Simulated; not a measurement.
Q: Coulomb parameter of the 5d shell of the mercury ion Hg3+ in the model configuration [Xe] 4f14 5d8 6p1, as a second difference U = [E(n + 0.5) + E(n - 0.5) - 2 E(n)] / (0.5)^2 with all orbitals relaxed. "Bare": the charge of the atom changes with n. "Screened": the 6p shell takes up the change at fixed total charge, which measures U(5d,5d) + U(6p,6p) - 2 U(5d,6p). All-electron calculation, scalar-relativistic Kohn-Sham, r2SCAN, spin-unpolarised, spherical densities, finite nucleus; meta-GGA in the generalised Kohn-Sham scheme; Fermi nuclear charge, rms radius 5.4648 fm. Program: a radial shooting solver on a logarithmic mesh with Libxc functionals. Estimate both.

A: U(bare) = 14.362 eV, U(screened by 6p) = 2.417 eV, against the Slater integral F0(5d,5d) = 18.230 eV with frozen orbitals.

Time and hardware: 5 timed runs behind this needed 0.12 to 0.13 s of wall time each (median 0.12 s), on one thread (processor not recorded).
